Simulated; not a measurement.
MoCp2(C2H4) (C₁₂H₁₄Mo). Total charge 0; singlet. Geometry PBE-D4/def2-SVP.

```xyz
27

Mo   -0.025   -0.031   -0.006
C    -0.478   -2.082    0.801
C    -0.571   -1.150    1.905
C     0.749   -0.643    2.109
C     1.633   -1.228    1.142
C     0.884   -2.111    0.310
H    -1.293   -2.717    0.442
H    -1.445   -0.962    2.538
H     1.038    0.080    2.880
H     2.706   -1.028    1.049
H     1.286   -2.753   -0.482
C    -0.448    1.029   -2.042
C    -1.400    1.528   -1.091
C    -2.184    0.439   -0.611
C    -1.717   -0.742   -1.307
C    -0.620   -0.382   -2.180
H     0.294    1.632   -2.576
H    -1.506    2.572   -0.777
H    -3.035    0.504    0.077
H    -2.168   -1.737   -1.238
H    -0.104   -1.033   -2.895
C     0.801    1.921    0.766
C     1.745    1.357   -0.175
H     0.231    2.817    0.476
H     1.053    1.936    1.837
H     2.694    0.947    0.203
H     1.879    1.838   -1.156
```

In the def2 sets Mo takes a core potential, while STO-3G treats all electrons; there is no spin–orbit coupling. Single mean-field runs in def2-TZVP are fitted with def2-universal-jkfit.

**Question.** Estimate the orbital energies around the gap (eV) with HF/STO-3G, PBE-D4/def2-SVP, PBE-D4/def2-TZVP, PBE0-D4/def2-SVP, ωB97M-V/def2-TZVP.

**Answer.** 
```json
{"orbital": "HOMO−9", "HF/STO-3G": "-12.90", "PBE-D4/def2-SVP": "-9.08", "PBE-D4/def2-TZVP": "-9.10", "PBE0-D4/def2-SVP": "-10.64", "ωB97M-V/def2-TZVP": "-12.95"}
{"orbital": "HOMO−8", "HF/STO-3G": "-12.16", "PBE-D4/def2-SVP": "-8.76", "PBE-D4/def2-TZVP": "-8.77", "PBE0-D4/def2-SVP": "-10.18", "ωB97M-V/def2-TZVP": "-12.56"}
{"orbital": "HOMO−7", "HF/STO-3G": "-11.33", "PBE-D4/def2-SVP": "-7.80", "PBE-D4/def2-TZVP": "-7.87", "PBE0-D4/def2-SVP": "-9.23", "ωB97M-V/def2-TZVP": "-11.58"}
{"orbital": "HOMO−6", "HF/STO-3G": "-8.40", "PBE-D4/def2-SVP": "-6.73", "PBE-D4/def2-TZVP": "-6.76", "PBE0-D4/def2-SVP": "-7.84", "ωB97M-V/def2-TZVP": "-9.97"}
{"orbital": "HOMO−5", "HF/STO-3G": "-8.20", "PBE-D4/def2-SVP": "-6.58", "PBE-D4/def2-TZVP": "-6.62", "PBE0-D4/def2-SVP": "-7.70", "ωB97M-V/def2-TZVP": "-9.84"}
{"orbital": "HOMO−4", "HF/STO-3G": "-8.04", "PBE-D4/def2-SVP": "-6.32", "PBE-D4/def2-TZVP": "-6.38", "PBE0-D4/def2-SVP": "-7.51", "ωB97M-V/def2-TZVP": "-9.77"}
{"orbital": "HOMO−3", "HF/STO-3G": "-7.73", "PBE-D4/def2-SVP": "-6.20", "PBE-D4/def2-TZVP": "-6.22", "PBE0-D4/def2-SVP": "-7.26", "ωB97M-V/def2-TZVP": "-9.41"}
{"orbital": "HOMO−2", "HF/STO-3G": "-7.38", "PBE-D4/def2-SVP": "-6.18", "PBE-D4/def2-TZVP": "-6.21", "PBE0-D4/def2-SVP": "-7.24", "ωB97M-V/def2-TZVP": "-9.30"}
{"orbital": "HOMO−1", "HF/STO-3G": "-4.86", "PBE-D4/def2-SVP": "-4.48", "PBE-D4/def2-TZVP": "-4.54", "PBE0-D4/def2-SVP": "-5.43", "ωB97M-V/def2-TZVP": "-7.52"}
{"orbital": "HOMO", "HF/STO-3G": "-4.74", "PBE-D4/def2-SVP": "-3.55", "PBE-D4/def2-TZVP": "-3.63", "PBE0-D4/def2-SVP": "-4.58", "ωB97M-V/def2-TZVP": "-6.86"}
{"orbital": "LUMO", "HF/STO-3G": "7.80", "PBE-D4/def2-SVP": "-0.96", "PBE-D4/def2-TZVP": "-1.03", "PBE0-D4/def2-SVP": "0.02", "ωB97M-V/def2-TZVP": "1.42"}
{"orbital": "LUMO+1", "HF/STO-3G": "7.96", "PBE-D4/def2-SVP": "-0.84", "PBE-D4/def2-TZVP": "-0.95", "PBE0-D4/def2-SVP": "0.09", "ωB97M-V/def2-TZVP": "1.58"}
{"orbital": "LUMO+2", "HF/STO-3G": "8.16", "PBE-D4/def2-SVP": "-0.19", "PBE-D4/def2-TZVP": "-0.31", "PBE0-D4/def2-SVP": "0.77", "ωB97M-V/def2-TZVP": "1.75"}
{"orbital": "LUMO+3", "HF/STO-3G": "9.06", "PBE-D4/def2-SVP": "-0.15", "PBE-D4/def2-TZVP": "-0.26", "PBE0-D4/def2-SVP": "0.89", "ωB97M-V/def2-TZVP": "1.89"}
{"orbital": "LUMO+4", "HF/STO-3G": "9.39", "PBE-D4/def2-SVP": "0.51", "PBE-D4/def2-TZVP": "0.12", "PBE0-D4/def2-SVP": "1.32", "ωB97M-V/def2-TZVP": "2.35"}
{"orbital": "LUMO+5", "HF/STO-3G": "9.86", "PBE-D4/def2-SVP": "0.56", "PBE-D4/def2-TZVP": "0.42", "PBE0-D4/def2-SVP": "1.68", "ωB97M-V/def2-TZVP": "2.37"}
```

Cost: 5 timed runs behind this (inputs of 27 atoms) took 1.9 to 5.5 s of wall time each (median 3.3 s), on one NVIDIA H100 GPU, with 2 threads of AMD EPYC 7R13. Of these: PBE-D4/def2-SVP single point, 3 s; PBE0-D4/def2-SVP single point, 3.3 s; PBE-D4/def2-TZVP single point, 5.5 s; wB97M-V/def2-TZVP single point, 5.5 s. Launch command: `dft run in.yaml --threads 2 --pin off --events-out ev --progress --plain --max-ram 22528MiB --backend cuda --devices 0, --max-vram 18GiB`. This isn't a like-for-like benchmark. The hosts and some GPUs were shared with other jobs. The program was a development build.
